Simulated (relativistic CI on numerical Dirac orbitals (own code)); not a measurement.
# What each ingredient does to the levels of Hs XXXVIII

Base calculation: Dirac-Coulomb-Breit CI, orbitals from a KLI potential per configuration, model QED, unscaled Slater integrals.

Configurations in the expansion (outside the closed core [Kr] 4d10 4f14): 5s2 5p6 5d3, 5s2 5p6 5d2 5f, 5s2 5p5 5d4, 5s2 5p6 5d2 5g, 5s2 5p6 5d2 6s, 5s 5p6 5d4, 5s2 5p6 5d 5f 6s, 5s2 5p6 5d2 6p, 5s 5p6 5d3 5f, 5s2 5p6 5d 5f 5g, 5s2 5p6 5d 5f2, 5s2 5p6 5f3, 5s2 5p6 5f2 5g, 5s2 5p6 5f2 6s, 5s2 5p6 5f2 6p, 5s2 5p6 5d 5g2, 5s2 5p6 5f 5g2, 5s2 5p6 5g3, 5s2 5p6 5g2 6s, 5s2 5p6 5g2 6p, 5s2 5p6 5d 6s2, 5s2 5p6 5f 6s2, 5s2 5p6 5g 6s2, 5s2 5p6 6s2 6p, 5p6 5d5, 5p5 5d6, 5s2 5p6 5d 5f 6p, 5s2 5p6 5f 5g 6p, 5s2 5p6 5f 6s 6p, 5s2 5p6 5f 6p2. Double excitations out of closed p, d and f shells are left out; levels of such configurations are missing from the list, as are those of other unlisted configurations, and high levels can miss mixing partners. These lack a partner that the ground configuration has and come out too high: 5s 5p6 5d3 5f.

Variants: (1) P86 correlation estimate; (2) Breit term removed. Shifts of the energy above 5s2 5p6 5d3 2D_3/2, in cm⁻¹, for the lowest level and the first level of each name with at least 55 % of one term (blank where a level changes its place among those of its configuration and J or its character, or is not in the variant):

| Level | Base | Δ(1) | Δ(2) |
| --- | --- | --- | --- |
| 5s2 5p6 5d3 2D_3/2 | 0 | 0 | 0 |
| 5s2 5p6 5d3 4F_5/2 | 237153 | -2 | +4018 |
| 5s2 5p6 5d3 4P_1/2 | 263967 | +2 | +3974 |
| 5s2 5p6 5d3 4F_7/2 | 496607 | -1 | +8048 |
| 5s2 5p6 5d3 2P_1/2 | 526030 | +4 | +7915 |
| 5s2 5p6 5d3 2H_11/2 | 536957 | +3 | +8555 |
| 5s2 5p6 5d3 2F_7/2 | 554897 | +5 | +8181 |
| 5s2 5p5 5d4 2I°_13/2 | 1771498 | +1140 | +12011 |

At this charge energies of transitions that change n are usually good to better than 1 %, and those within a shell (Δn = 0) to a few per cent. Terms inside the open d or f shell come out 10 to 20 % too wide with unscaled integrals.

Ionisation energy from the two ground configurations alone: base 1293.77 eV; P86 correlation estimate 1295.71 eV; Breit term removed 1294.96 eV. The NIST ASD value (theoretical) is 1294 eV.

LS names give the leading component of a level, which can be under half, so a name can repeat, a term be missing and a line seem to break the LS rules.

Cost: 3 timed runs behind this needed 3.4 to 3.7 s of wall time each, on one thread of Intel Xeon Platinum 8375C (Ice Lake). The hosts were shared, so the times are rough.
